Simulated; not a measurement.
The numbers below are computed, except where a source is named.
Species: Pu LIX. Configuration: [Ar] 3d10 4s2 4p4 5s2 (not the ground configuration).

Level of theory: Dirac Kohn-Sham, PBE, spin-unpolarised, spherical densities, finite nucleus; open shells fill j = l - 1/2 first; Fermi nuclear charge, rms radius 5.8948 fm (a radial shooting solver on a logarithmic mesh with Libxc functionals).

Energy parts (hartree):
| part | energy |
|---|---|
| total | -26884.5634 |
| kinetic | 33923.3525 |
| electron-nucleus | -65145.3319 |
| Hartree | 4696.5003 |
| exchange-correlation | -359.0843 |

Orbitals (lengths in bohr, moments of r in powers of bohr; r(max) is where P^2 peaks; r(90%) holds 90 % of the orbital's charge):
orbital  occ.  eigenvalue (hartree)    r(max)  r(90%)  small-component weight
1s1/2       2             -4604.540  0.007818  0.0246                1.34e-01
2s1/2       2             -968.4663   0.04697  0.0866                3.18e-02
2p1/2       2             -940.3095   0.03329  0.0748                3.19e-02
2p3/2       4             -783.3596   0.04247  0.0886                2.68e-02
3s1/2       2             -333.9308    0.1318   0.207                1.13e-02
3p1/2       2             -321.3349    0.1216   0.199                1.12e-02
3p3/2       4             -283.6351    0.1393   0.223                9.77e-03
3d3/2       4             -264.1856    0.1066   0.198                9.60e-03
3d5/2       6             -256.5148    0.1113   0.205                9.24e-03
4s1/2       2             -159.6669    0.2782   0.398                5.09e-03
4p1/2       2             -154.0506    0.2721   0.395                5.01e-03
4p3/2       2             -141.1789    0.2994   0.429                4.54e-03
4d3/2       0             -132.7270    0.2813   0.417                4.37e-03
4d5/2       0             -130.0769    0.2885   0.426                4.26e-03
4f5/2       0             -120.5881    0.2302   0.387                3.92e-03
4f7/2       0             -119.7288    0.2331   0.390                3.87e-03
5s1/2       2             -93.02603    0.4917   0.659                2.83e-03
5p1/2       0             -90.27190    0.4904   0.661                2.79e-03
5p3/2       0             -84.47063    0.5275   0.705                2.59e-03
6s1/2       0             -60.90247    0.7714   0.986                1.81e-03

The highest occupied level is 5s1/2 at -2531.4 eV. The configuration is held as typed, so some empty levels lie below it. The electron density at the nucleus is 7.29e+06 e/bohr^3. Summed over all electrons, <r^2> = 1.475 bohr^2, which gives a Langevin (diamagnetic) susceptibility term of -1.17 x 10^-6 cm^3/mol. The density falls to 0.001 e/bohr^3 at r = 1.02 bohr.

The run behind this took 0.12 s (wall time) on one thread (processor not recorded).
